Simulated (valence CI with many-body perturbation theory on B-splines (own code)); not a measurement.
**Lr97+: what the settings do**

Computed by valence CI with perturbative core correlation (CI+MBPT): four valence electrons over a frozen Dirac-Fock core [He], a basis of 6 s, 6 p, 5 d, 3 f, 1 g functions for each j, with the one-electron correlation potential Σ1, the two-electron term Σ2, the three-electron term Σ3, Breit, model QED; selected CI, second order for the rest, scaled by the run's own slope (own B-spline code, finite nucleus).

The last digits are not significant, and no measured levels were compared; by estimate large intervals hold to a few tenths of a per cent, small ones and those within an open d or f shell to about a per cent.

The reference run has the lowest level (2s^2 2p1/2^2) J=0 and an ionisation energy of 41564.5 eV. Its largest variational space holds 7300 state functions.

Levels are named by their leading jj configuration (3d3/2^4 stands for four electrons in 3d with j = 3/2), which in mixed levels can hold well under half, so a name can repeat and another be missing. Letters in brackets count levels of one name in rising energy.

Changed runs:
A. core polarisation of operators on → off; averaging of valence orbitals over low configurations on → off
B. core polarisation of operators on → off; highest l with Σ1, explicit Σ2 and valence Breit (higher l get mean screening factors) 3 → 2
C. cutoff of virtual states (hartree) 21218 → 17010; lowest core n in screening and Σ2 1 → 2
D. Davidson tolerance 2e-05 → 0.03 (bad on purpose)

Excitation energies of the reference run in × 10³ cm⁻¹, and shifts in cm⁻¹:

```
                     Level  Reference        A       B     D
    (2s^2 2p1/2 2p3/2) J=1      57225      -50    -271     0
    (2s^2 2p1/2 2p3/2) J=2      57331      -80    -135     0
    (2s 2p1/2^2 2p3/2) J=2      61495     +223    -179     0
    (2s 2p1/2^2 2p3/2) J=1      62653     +230    +125     0
        (2s^2 2p3/2^2) J=2     115221      -89    -244  -0.1
        (2s^2 2p3/2^2) J=0     116068      -21    -2.8     0
(2s 2p1/2 2p3/2^2) J=2 [a]     118487     +160    -493     0
    (2s 2p1/2 2p3/2^2) J=3     118831     +134    -179     0
    (2s 2p1/2 2p3/2^2) J=0     119866     +205     +12     0
(2s 2p1/2 2p3/2^2) J=1 [a]     120143     +182     -49     0
(2s 2p1/2 2p3/2^2) J=2 [b]     120146     +140    +131     0
(2s 2p1/2 2p3/2^2) J=1 [b]     120210     +220    +144     0
    Ionisation energy (eV)    41564.5  -0.0084  -0.078     0
```

Run C: It gave no result: the setting left no core shell for the response of the core. The program said: "need at least one array to concatenate".

Timing: 5 timed runs behind this (1 unconverged or failed) lasted 3.3 to 4.2 s of wall time each (median 3.6 s), on one thread of Intel Xeon 6975P-C (Granite Rapids). The hosts were shared with other jobs.
